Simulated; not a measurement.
Spin states of [PdO]+, started linear. Each multiplicity (2, 4, 6) was relaxed separately, from its own PBE0/def2-TZVP with def2 ECPs geometry; that of the doublet:

```xyz
2

Pd     0.0020    -0.0337    -0.8946
O     -0.0020     0.0337     0.8946
```

Charge 1. Energies are electronic, without zero-point terms. Only these multiplicities were tried. The multiplicity alone is fixed; the spatial state is the one that the search reached.

Results with frozen-core CCSD(T)/def2-TZVP with def2 ECPs (unrestricted):

| state | ΔE (kcal/mol) | <S²> of the reference | point group | bonding | Hessian |
|---|---|---|---|---|---|
| doublet | 11.6 | 1.77 | C∞v | same bonds | minimum |
| quartet | 0.0 | 3.77 | C∞v | same bonds | minimum |
| sextet | 92.9 | 8.77 | C∞v | same bonds | not tested (no Hessian) |

- doublet: Distances (Å): Pd1–O2 1.778.
- quartet: Bonds (Å): Pd1–O2 1.772.
- sextet: Bond lengths (Å): Pd1–O2 2.214.

Frozen orbitals beyond the core potentials: 1. Spin–orbit coupling is left out, which matters for heavy atoms.
doublet: <S²> of the reference determinant is 1.77 against 0.75 for a pure state, so the energy is that of a mixture of spin states.
doublet: The T1 diagnostic is 0.061, a warning sign for a single-reference method.
quartet: The T1 diagnostic is 0.069, a warning sign for a single-reference method.
